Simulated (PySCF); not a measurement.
C5H10F2OSi.
Cartesian coordinates in Å at the PBE0-D3(BJ)/def2-SVP level; atoms count from 1:
```
atom  x, y, z in Å
C1    -1.921   -1.590   -0.108
C2    -0.786   -0.662    0.268
C3    -1.053    0.796   -0.114
Si4    0.443    1.854    0.315
C5     1.858    0.761   -0.351
F6     1.865    0.881   -1.734
C7     1.601   -0.710   -0.028
F8     1.795   -0.849    1.331
O9     0.372   -1.182   -0.395
H10   -1.686   -2.622    0.190
H11   -2.078   -1.572   -1.197
H12   -2.852   -1.280    0.387
H13   -0.614   -0.729    1.358
H14   -1.965    1.154    0.388
H15   -1.229    0.855   -1.202
H16    0.571    2.042    1.792
H17    0.457    3.178   -0.371
H18    2.856    1.028    0.033
H19    2.335   -1.344   -0.552
```

Computed with PySCF at PBE0/pcSseg-1, non-relativistic, on one gas-phase PBE0-D3(BJ)/def2-SVP geometry that isn't relaxed in the solvent. The solvent is an IEF-PCM continuum (van der Waals radii × 1.2). The model holds no explicit solvent molecules, cavitation or dispersion.

| run | E − E(gas) (kJ/mol) | HOMO (eV) | HOMO–LUMO gap (eV) | dipole (D) |
| --- | --- | --- | --- | --- |
| gas | 0.00 | -8.00 | 8.75 | 1.54 |
| P | -16.14 | -7.95 | 8.90 | 1.90 |
| Q | -19.33 | -7.95 | 8.92 | 1.98 |

Problem. The runs were made in methanol and tetrahydrofuran. Which run belongs to which solvent?

Solution. P = tetrahydrofuran, Q = methanol. The dielectric constants are 7.426 (tetrahydrofuran), 32.61 (methanol), and the energy falls further as ε rises. In this model the ground state sees the solvent through ε alone.

Problem. How constant is the ratio of the lowering to (ε − 1)/(2ε + 1)?

Solution. 
```json
{"solvent": "tetrahydrofuran", "(ε − 1)/(2ε + 1)": "0.405", "E − E(gas) (kJ/mol)": "-16.14", "ratio (kJ/mol)": "-39.8", "polarisation term (kJ/mol)": "-17.62"}
{"solvent": "methanol", "(ε − 1)/(2ε + 1)": "0.477", "E − E(gas) (kJ/mol)": "-19.33", "ratio (kJ/mol)": "-40.5", "polarisation term (kJ/mol)": "-21.54"}
```

The ratio changes by +1.7 % in size from tetrahydrofuran to methanol. The polarisation term is half the interaction of the solute with the induced surface charges.

Hardware: one thread, Arm Neoverse N1 (aarch64), on a shared host. Cost: 76 s, 1.3 GiB resident at most. This is the whole shielding run at PBE0/pcSseg-1 in methanol, SCF included.
